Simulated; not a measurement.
Reactions of H₈N₂O₂Si₂ (`N[SiH2][Si](N)(O)O`).

Program: an electronic-structure code. Geometries: PBE0-D4/def2-TZVP. ΔE: electronic, gas phase. CCSD(T)/CBS adds triple-zeta CCSD(T) − MP2 to the extrapolated MP2 energy (def2 sets, frozen cores). This one scheme is used for every species. Functionals use def2-TZVPP. B3LYP here is the variant with VWN-RPA as its local correlation; programs differ in this. One conformer a species, not always the lowest.

| reaction | PBE-D4 (kcal/mol) | B3LYP-D4 (kcal/mol) | MP2/CBS(def2) (kcal/mol) | CCSD(T)/CBS(def2) (kcal/mol) |
| --- | --- | --- | --- | --- |
| `N[SiH2][Si](N)(O)O` + ethylene → `C=C[Si](N)(O)O` + `N[SiH3]` | -1.5 | -4.0 | -6.2 | -4.9 |
| `N[SiH2][Si](N)(O)O` + `N[SiH](N)Cl` → `N[SiH2]N[SiH](N)Cl` + `N[SiH](O)O` | -17.1 | -21.1 | -23.7 | -22.0 |
| `N[SiH2][Si](N)(O)O` + `BO` → `BO[SiH2]N` + `N[SiH](O)O` | -22.0 | -27.6 | -30.6 | -28.9 |
| `N[SiH2][Si](N)(O)O` + `N[SiH](F)S` → `N[SiH2]S[SiH](N)F` + `N[SiH](O)O` | -19.1 | -20.8 | -24.6 | -22.0 |
| `N[SiH2][Si](N)(O)O` + NH₃ → `N[Si](N)(O)O` + `N[SiH3]` | -14.9 | -19.4 | -21.7 | -20.3 |
| `N[SiH2][Si](N)(O)O` + `N[SiH](N)F` → `N[SiH2]N[SiH](N)F` + `N[SiH](O)O` | -16.5 | -20.4 | -23.1 | -21.4 |
| `N[SiH2][Si](N)(O)O` + H₂ → `N[SiH2][SiH](N)O` + H₂O | 22.3 | 24.2 | 24.8 | 23.6 |
| `N[SiH2][Si](N)(O)O` + `N[Si](O)(F)F` → `N[SiH2]O[Si](N)(F)F` + `N[SiH](O)O` | -28.1 | -34.3 | -36.2 | -34.7 |

Largest T1 diagnostic: 0.014, for `BO`.

Wall-clock times of runs on species here (2 to 14 atoms): PBE-D4/def2-TZVPP single point (20 runs), 0.1 to 7 s each on 2 to 4 threads, plus one NVIDIA H100 GPU for 6 of the runs; PBE0-D4/def2-TZVP vibrational analysis (14 runs), 0.15 s to 2.4 min each on 2 to 4 threads. They ran on various AMD EPYC and Arm Neoverse processors (where recorded). Some hosts and some GPUs were shared, so the times are rough. The program was a development build.
